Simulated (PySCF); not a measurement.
Choosing a molecule for a target property.

Each SMILES stands for a single optimised conformer of the isolated species, non-relativistic unless stated. Electronic properties by PySCF.

The conformers computed, where there is a choice (atom-mapped SMILES and torsion angles):
- `[CH2:1]=[CH:2][SiH2:3][SiH:4][PH2:5]`: C1–C2–Si3–Si4 -77°, C2–Si3–Si4–P5 -34°, H–P5–Si4–Si3 60°, H–P5–Si4–Si3 153°
- `[CH3:1][CH:2][N:3]([CH3:4])[SiH2:5][SiH3:6]`: C1–C2–N3–C4 180°, C2–N3–Si5–Si6 57°
- `[H]/[C:1]=[CH:2]\[SiH2:3][SiH2:4][PH2:5]`: C1–C2–Si3–Si4 -161°, C2–Si3–Si4–P5 -7°, H–P5–Si4–Si3 169°, H–P5–Si4–Si3 77°
- `[CH2:1]=[C:2]=[C:3][C@@H:4]([CH3:5])[CH:6]([F:7])[F:8]`: C3–C4–C6–F7 61°
- `[CH3:1][CH2:2][Si@@:3]([CH3:4])([NH2:5])[SiH2:6]`: C1–C2–Si3–C4 -177°, H–N5–Si3–C2 -165°, H–N5–Si3–C2 56°
- `[CH2:1][CH2:2][C:3](=[O:4])[C:5](=[O:6])[CH:7]1[CH2:8][CH2:9]1`: C1–C2–C3–O4 -5°, C2–C3–C5–O6 -27°, C3–C5–C7–C8 154°

Task: Wanted: smallest rotational constant below 0.87 GHz (GFN2-xTB) and isotropic g value below 2.0035 (unrestricted B3LYP/pcH-1, mean-field spin–orbit), at GFN2-xTB geometries. Which candidate meets both?
A. `C=C=[C][C@@H](C)C(F)F` [radical]
B. `CC[Si@](N)(C)[SiH2]` [radical]
C. `C=C[SiH2][SiH]P` [radical]
D. `C1C(C(=O)C(C[CH2])=O)C1` [radical]
E. `C[CH]N(C)[SiH2][SiH3]` [radical]
F. `[H]/[C]=C\[SiH2][SiH2]P` [radical]

Result: D. Computed values:
```csv
species,smallest rotational constant,isotropic g value
C1C(C(=O)C(C[CH2])=O)C1 [radical],0.830 GHz,2.00262
C=C=[C][C@@H](C)C(F)F [radical],0.910 GHz,2.00274
[H]/[C]=C\[SiH2][SiH2]P [radical],1.011 GHz,2.00220
C=C[SiH2][SiH]P [radical],1.075 GHz,2.00508
C[CH]N(C)[SiH2][SiH3] [radical],1.167 GHz,2.00293
CC[Si@](N)(C)[SiH2] [radical],1.329 GHz,2.00411
```

Timing: 6 timed runs behind this (inputs of 13 to 18 atoms) needed 55 s to 1.7 min of wall time each (median 76 s), on one thread of various Arm Neoverse processors. The hosts were shared with other jobs, which can slow a run.
